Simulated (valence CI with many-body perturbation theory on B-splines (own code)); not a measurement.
Results of a calculation; reference values are marked as such.
Mc108+: magnetic and hyperfine properties of the levels

Level of theory: valence CI with perturbative core correlation (CI+MBPT): five valence electrons over a frozen Dirac-Fock core [He], radial functions for each j: 9 s, 9 p, 8 d, 6 f, 3 g, 1 h, with the one-electron correlation potential Σ1, the two-electron term Σ2, the three-electron term Σ3, Breit, model QED; selected CI, second order for the rest (own B-spline code, finite nucleus).

The last digits are not significant, and no measured levels were compared; by estimate large intervals hold to a few tenths of a per cent, small ones and those within an open d or f shell to about a per cent. Among the levels kept, up to 1800 cm⁻¹ of a level comes from second order outside the variational space, and about a tenth of that is noise between levels of different J, which matters for small intervals. The start configuration was taken from a lighter ion of the sequence.

A/g_I is the dipole constant over the nuclear g factor μ/I (μ in nuclear magnetons, uniformly magnetised nucleus), B/Q the quadrupole constant per barn. Both hold the static response of the core; the bare values leave it out. Large factors of s and p1/2 electrons are usually good to 5 to 10 %; those of open d and f shells near neutrality can be off by tens of per cent, and small factors of p3/2, d and f electrons come from cancelling terms and can be off by a factor of two or in sign, in half-filled shells by more. B is blank for J = 1/2, where it vanishes, and for nearly pure S terms. Energies count from the lowest level.

Levels are named by their leading jj configuration (3d3/2^4 stands for four electrons in 3d with j = 3/2), which in mixed levels can hold well under half, so a name can repeat and another be missing. Letters in brackets count levels of one name in rising energy.

```tsv
Level	E (eV)	g	A/g_I (MHz)	A/g_I bare	B/Q (MHz/b)	B/Q bare
(2s^2 2p1/2^2 2p3/2) J=3/2	0	1.245	3640000	3710000	8070000	8080000
(2s^2 2p1/2 2p3/2^2) J=3/2	12978	1.389	-2.37e+07	-2.35e+07	166000	167000
(2s^2 2p1/2 2p3/2^2) J=5/2	12986	1.097	3.10e+07	3.10e+07	-5380	-5390
(2s^2 2p1/2 2p3/2^2) J=1/2	13108	0.512	1.40e+08	1.40e+08		
(2s 2p1/2^2 2p3/2^2) J=5/2	13564	1.368	6.66e+07	6.61e+07	391000	391000
(2s 2p1/2^2 2p3/2^2) J=1/2	13776	1.864	3.19e+08	3.16e+08		
(2s 2p1/2^2 2p3/2^2) J=3/2	13781	1.120	-5.95e+07	-5.87e+07	-329000	-330000
(2s^2 2p1/2^2 3s) J=1/2	19762	1.944	9.13e+07	9.06e+07		
(2s^2 2p1/2^2 3p1/2) J=1/2	19942	0.603	4.31e+07	4.30e+07		
(2s^2 2p1/2^2 3p3/2) J=3/2	23773	1.294	1180000	1210000	2740000	2740000
(2s^2 2p1/2^2 3d3/2) J=3/2	23922	0.759	655000	655000	513000	515000
(2s^2 2p1/2^2 3d5/2) J=5/2	24659	1.164	205000	204000	457000	459000
(2s^2 2p3/2^3) J=3/2	26186	1.240	3700000	3760000	-8310000	-8320000
(2s 2p1/2 2p3/2^3) J=3/2 [a]	26643	1.551	6.35e+07	6.28e+07	-6230000	-6230000
(2s 2p1/2 2p3/2^3) J=5/2	26674	1.217	9.45e+07	9.39e+07	-8570000	-8580000
(2s 2p1/2 2p3/2^3) J=3/2 [b]	26836	0.918	4270000	4720000	-3270000	-3270000
(2s 2p1/2 2p3/2^3) J=1/2	26841	1.288	-1.48e+08	-1.47e+08		
(2p1/2^2 2p3/2^3) J=3/2	27498	1.243	3480000	3670000	-8150000	-8160000
(2s^2 2p1/2^2 4s) J=1/2	30612	1.971	3.64e+07	3.62e+07		
(2s^2 2p1/2^2 4p1/2) J=1/2	30678	0.632	1.76e+07	1.75e+07		
(2s^2 2p1/2^2 4p3/2) J=3/2	32250	1.312	526000	540000	1210000	1210000
(2s^2 2p1/2^2 4d3/2) J=3/2	32309	0.777	286000	286000	245000	246000
(2s^2 2p1/2^2 4d5/2) J=5/2	32625	1.180	129000	129000	213000	214000
(2s^2 2p1/2^2 4f5/2) J=5/2	32645	0.836	78800	78800	67500	67800
(2s^2 2p1/2^2 4f7/2) J=7/2	32786	1.123	34400	34500	67300	67600
(2s^2 2p1/2 2p3/2 3s) J=3/2 [a]	32801	1.607	4270000	4170000	5410000	5420000
(2s^2 2p1/2 2p3/2 3s) J=5/2	32807	1.237	4.87e+07	4.86e+07	8080000	8090000
(2s^2 2p1/2 2p3/2 3s) J=1/2	32819	1.251	-7.14e+07	-7.10e+07		
(2s^2 2p1/2 2p3/2 3s) J=3/2 [b]	32826	0.875	3.32e+07	3.33e+07	4440000	4440000
(2s^2 2p1/2 2p3/2 3p1/2) J=1/2	32967	1.696	-5.52e+07	-5.50e+07		
(2s^2 2p1/2 2p3/2 3p1/2) J=3/2 [a]	32968	1.061	2.55e+07	2.55e+07	1580000	1580000
(2s^2 2p1/2 2p3/2 3p1/2) J=5/2	32970	0.970	3.90e+07	3.90e+07	8040000	8050000
(2s^2 2p1/2 2p3/2 3p1/2) J=3/2 [b]	33103	1.242	6080000	6140000	8170000	8180000
(2s 2p1/2^2 2p3/2 3s) J=5/2	33319	1.509	8.44e+07	8.37e+07	8150000	8160000
(2s 2p1/2^2 2p3/2 3s) J=3/2 [a]	33386	1.341	9.42e+07	9.34e+07	3950000	3960000
(2s 2p1/2^2 2p3/2 3p1/2) J=5/2	33507	1.242	7.47e+07	7.41e+07	8080000	8090000
(2s 2p1/2^2 2p3/2 3s) J=1/2	33512	0.799	-1.31e+08	-1.30e+08		
(2s 2p1/2^2 2p3/2 3p1/2) J=3/2 [a]	33518	1.563	9.24e+07	9.16e+07	5520000	5530000
(2s 2p1/2^2 2p3/2 3s) J=3/2 [b]	33543	1.322	-3.38e+07	-3.33e+07	6070000	6080000
(2s 2p1/2^2 2p3/2 3p1/2) J=1/2	33686	1.244	-1.15e+08	-1.14e+08
```

The calculation behind this took 2.7 min (wall time) on one thread of Arm Neoverse V1. The host was shared with other jobs.
